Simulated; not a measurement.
Program: an electronic-structure code.

The input (input.yaml):

```yaml
crystal:
  periodic: [false, false, false]
  atoms:
    - { symbol: Si, position_ang: [0.955153, 0.34769, -2.112829] }
    - { symbol: "N", position_ang: [-0.666076, -0.163964, -1.498331] }
    - { symbol: H, position_ang: [1.068986, 1.870249, -2.512801] }
    - { symbol: H, position_ang: [1.943868, 0.092554, -1.095125] }
    - { symbol: H, position_ang: [1.398189, -0.316169, -3.402809] }
    - { symbol: H, position_ang: [-0.762852, -0.475079, -0.548363] }
    - { symbol: H, position_ang: [-1.54344, -0.209608, -2.02313] }
    - { symbol: Si, position_ang: [0.116704, 0.376025, 1.841594] }
    - { symbol: "N", position_ang: [-1.007768, -1.01026, 1.913104] }
    - { symbol: H, position_ang: [1.360023, -0.301683, 1.460457] }
    - { symbol: H, position_ang: [-0.294672, 1.20071, 0.747531] }
    - { symbol: H, position_ang: [0.157676, 1.231815, 3.184368] }
    - { symbol: H, position_ang: [-2.014696, -0.893201, 1.977376] }
    - { symbol: H, position_ang: [-0.652811, -1.925452, 2.052093] }
basis:
  gaussian: { orbitals: "6-31G" }
hamiltonian:
  xc: b3lyp
  dispersion: d4
md:
  timestep: 1.0
  n_steps: 25
  ensemble: npt_langevin
  temperature: 400.0
  initial_velocities: maxwell_boltzmann
  seed: 374799
  masses: [{ species: H, mass: 2.014 }]
  pressure: 1.0
```

Run as:

```bash
$ dft run input.yaml --threads 1 --pin off --max-ram 2048MiB --backend cpu --events-out ev --progress --plain --runs-dir out
```

Task: What happens when this is run?

Result: The input was rejected before any iteration.

```
Error: invalid value for `basis.gaussian`: such a run doesn't read md.pressure; remove what it names
```

The B3LYP-D4/6-31G dynamics run behind this (14 atoms in its input) lasted 0.02 s of wall time on one thread of Arm Neoverse V1. The host was shared with other jobs. The program was a development build.
